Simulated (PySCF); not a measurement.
Isomers of C6H9F, mass 100.069 u with the commonest isotopes. Method used: PBE0-D3(BJ)/def2-SVP geometry optimisation, gas phase (PySCF). One conformer each, none proved a minimum here; rigid rotors.

Task: Order these by rotational constant C, smallest first.
A. `[CH3:1][C@@H:2]1[CH2:3][CH:4]=[CH:5][C@@H:6]1[F:7]` with C1–C2–C3–C4 -95°, C2–C3–C4–C5 -15°, C4–C5–C6–F7 139°, C1–C2–C6–C5 95°
B. `[CH2:1]=[CH:2]/[C:3](=[CH:4]/[CH3:5])[CH2:6][F:7]` with C1–C2–C3–C4 177°, C2–C3–C6–F7 61°
C. `[CH2:1]=[C:2]=[CH:3][CH2:4][C@H:5]([CH3:6])[F:7]` with C2–C3–C4–C5 -105°, C3–C4–C5–C6 -62°
D. `C[C@@H]1[C@H](F)C12CC2`
E. `[CH3:1][CH2:2][C@H:3]([F:4])[C:5]1=[CH:6][CH2:7]1` with C1–C2–C3–F4 -170°, C2–C3–C5–C6 121°
F. `F[C@H]1CC12CCC2`
G. `C[C@@H]1[C@@H](F)C12CC2`

Result: C (1084 MHz), B (1343 MHz), E (1438 MHz), G (1665 MHz), F (1777 MHz), D (1877 MHz), A (1926 MHz).

Task: Order these by dipole moment, largest first.
A. `C[C@@H]1[C@@H](F)C12CC2`
B. `C[C@@H]1[C@H](F)C12CC2`
C. `[CH3:1][CH2:2][C@H:3]([F:4])[C:5]1=[CH:6][CH2:7]1` with C1–C2–C3–F4 -170°, C2–C3–C5–C6 121°
D. `[CH2:1]=[CH:2]/[C:3](=[CH:4]/[CH3:5])[CH2:6][F:7]` with C1–C2–C3–C4 177°, C2–C3–C6–F7 61°
E. `[CH3:1][C@@H:2]1[CH2:3][CH:4]=[CH:5][C@@H:6]1[F:7]` with C1–C2–C3–C4 -95°, C2–C3–C4–C5 -15°, C4–C5–C6–F7 139°, C1–C2–C6–C5 95°

Result: D (2.16 D), E (1.87 D), A (1.69 D), B (1.50 D), C (1.33 D).

Task: Order these by rotational constant B, smallest first.
A. `[CH3:1][CH2:2][C@H:3]([F:4])[C:5]1=[CH:6][CH2:7]1` with C1–C2–C3–F4 -170°, C2–C3–C5–C6 121°
B. `[CH2:1]=[CH:2]/[C:3](=[CH:4]/[CH3:5])[CH2:6][F:7]` with C1–C2–C3–C4 177°, C2–C3–C6–F7 61°
C. `[F:1][C:2]1=[CH:3][CH2:4][CH2:5][CH2:6][CH2:7]1` with C2–C3–C4–C5 -15°, C3–C4–C5–C6 45°, C4–C5–C6–C7 -61°, C5–C6–C7–C2 44°
D. `[CH3:1][C@@H:2]1[CH2:3][CH:4]=[CH:5][C@@H:6]1[F:7]` with C1–C2–C3–C4 -95°, C2–C3–C4–C5 -15°, C4–C5–C6–F7 139°, C1–C2–C6–C5 95°
E. `F[C@H]1CC12CCC2`
F. `[CH2:1]=[C:2]=[CH:3][CH2:4][C@H:5]([CH3:6])[F:7]` with C2–C3–C4–C5 -105°, C3–C4–C5–C6 -62°
G. `C[C@@H]1[C@@H](F)C12CC2`

Result: F (1172 MHz), B (1926 MHz), E (2008 MHz), A (2241 MHz), C (2306 MHz), G (2713 MHz), D (2874 MHz).

| SMILES | point group | Ia (u·Å²) | Ib (u·Å²) | Ic (u·Å²) | κ | μa (D) | μb (D) | μc (D) |
| --- | --- | --- | --- | --- | --- | --- | --- | --- |
| C=C/C(=C/C)CF | C1 | 136.13 | 262.36 | 376.34 | -0.51 | 1.77 | 0.79 | 0.95 |
| C[C@@H]1CC=C[C@@H]1F | C1 | 136.93 | 175.84 | 262.43 | 0.07 | 1.74 | 0.17 | 0.65 |
| C[C@@H]1[C@@H](F)C12CC2 | C1 | 167.09 | 186.31 | 303.62 | 0.54 | 0.49 | 1.58 | 0.33 |
| FC1=CCCCC1 | C1 | 110.10 | 219.11 | 308.80 | -0.55 | 1.67 | 0.39 | 0.03 |
| C=C=CC[C@H](C)F | C1 | 83.30 | 431.22 | 466.07 | -0.96 | 1.11 | 1.13 | 0.17 |
| F[C@H]1CC12CCC2 | C1 | 98.46 | 251.65 | 284.38 | -0.86 | 1.15 | 1.10 | 0.04 |
| CC[C@H](F)C1=CC1 | C1 | 152.81 | 225.52 | 351.41 | -0.14 | 0.41 | 1.25 | 0.16 |
| C[C@@H]1[C@H](F)C12CC2 | C1 | 134.68 | 216.47 | 269.32 | -0.51 | 0.88 | 0.90 | 0.81 |

Time and hardware: 8 timed runs behind this (PBE0-D3(BJ)/def2-SVP geometry optimisation; inputs of 16 atoms) took 39 s to 2.3 min of wall time each (median 69 s), on one thread of various Arm Neoverse and Intel Xeon processors (where recorded). Some hosts were shared with other jobs.
